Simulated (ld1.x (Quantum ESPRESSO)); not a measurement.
# Transferability test, TM semilocal potential for Nd

| Property | Result |
| --- | --- |
| Element | Nd (Z = 60) |
| Generator | ld1.x (Quantum ESPRESSO) 7.5 |
| Type | norm-conserving Troullier–Martins (semilocal form) |
| Functional | PBE |
| Relativity | scalar-relativistic |
| Frozen core | [Kr] 4d10 |
| Valence charge | 14 |
| Reference configuration | 4f4 5s2 5p6 5d0 6s0 6p0 (charge +2) |
| Partial waves | 5p (bound): rc 2.10 bohr; 5d (bound, empty): rc 3.50 bohr; 4f (bound): rc 1.35 bohr; 5s (bound): rc 1.65 bohr |
| Local potential | the s channel |
| Core correction | a·sin(br)/r model core, default radius (core density twice the valence density) |

Energies are relative to the spin-unpolarised reference configuration 4f4 5s2 5p6 5d0 6s0 6p0; without spin polarisation the order of configurations can differ from experiment. Not all tests gave a result: 2 of 7 tests not solved or not reliable. Left out of the table: 4f4 5s2 5p6 5d0 6s1 6p1 (solver errors, printed error -12.4 eV); 4f4 5s2 5p6 5d0 6s0 6p2 (solver errors, printed error -10.5 eV).

| valence configuration | charge | ΔE all-electron (eV) | error AE − PS (meV) |
| --- | --- | --- | --- |
| 4f4 5s2 5p6 5d0 6s2 6p0 | 0 | -16.585 | +128 |
| 4f4 5s2 5p6 5d0 6s1 6p0 | +1 | -10.787 | +90 |
| 4f3 5s2 5p6 5d0 6s0 6p0 | +3 | 22.449 | -7.6 |
| 4f4 5s2 5p6 5d1 6s0 6p0 | +1 | -9.712 | -2.0 |
| 4f4 5s2 5p6 5d0 6s1.5 6p0 | +0.5 | -14.273 | +114 |

The run behind this took 1.9 s on one thread (processor not recorded).
